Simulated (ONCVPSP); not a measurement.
francium, ONCV: configuration errors across variants

Fr (Z = 87), optimised norm-conserving Vanderbilt (ONCV), made with ONCVPSP 4.0.1 (PBEsol, scalar-relativistic). Core [Xe] 4f14 5d10, reference 6s2 6p6 7s1. Waves: 6s+7s: rc 2.85 bohr, ncon 4, nbas 9, qcut 5.4 1/bohr, 2 projectors; 6p: rc 3.00 bohr, ncon 4, nbas 8, qcut 3.9 1/bohr, 1 projector; d scattering state at 0.1 Ha: rc 3.00 bohr, ncon 4, nbas 8, qcut 3.2 1/bohr, 1 projector. Local part: polynomial inside 2.75 bohr (lpopt 2, dvloc0 6 Ha). Core correction: Teter function, fcfact 3, rcfact 1.25.

All-electron excitation energies from the reference (eV): (1) 6s2 6p6 7s0 3.971; (2) 6s2 6p6 7s0.5 1.521; (3) 6s2 6p6 7s0 7p1 1.593; (4) 6s2 6p5 7s1 16.319.

1 further variants failed, have other tests or too few solved ones, and are left out.

Errors AE − PS in meV (a dash: test not solved or not reliable):

```tsv
change	(1)	(2)	(3)	(4)	bound ghosts	GHOST(+) flags above zero
base	-0.3	-0.1	-23	-57	none	none
local potential polynomial inside 2.40 bohr (lpopt 5, dvloc0 1 Ha)	-0.1	-0.1	+3.3	-24	none	none
p: rc 2.92	-0.3	-0.1	-23	-55	none	none
core correction Teter function fitted to the true core (icmod 2), fcfact 0.25	-0.4	-0.1	-23	-56	none	none
local potential polynomial inside 2.75 bohr (lpopt 2, dvloc0 3.5 Ha)	-0.2	-0.1	-15	-46	none	none
core correction Teter function, fcfact 3, rcfact 1.3	-0.4	-0.1	-23	-57	none	none
s: ncon 3, nbas 8	-0.3	-0.1	-23	-57	none	none
p: qcut 5.6	-0.4	-0.1	-24	-48	none	none
```

Problem. Give the same row for: all radii but the core radius scaled by about 1.19 (s 3.38, p 3.56, d 3.56 bohr); local potential polynomial inside 3.26 bohr (lpopt 2, dvloc0 6 Ha).

Solution. -1.2, -0.3, -73, -124; bound ghosts: none; GHOST(+) flags above zero: none.

Time and hardware: 9 timed runs behind this took 6.1 to 6.8 s of wall time each (median 6.3 s), on one thread (processor not recorded).
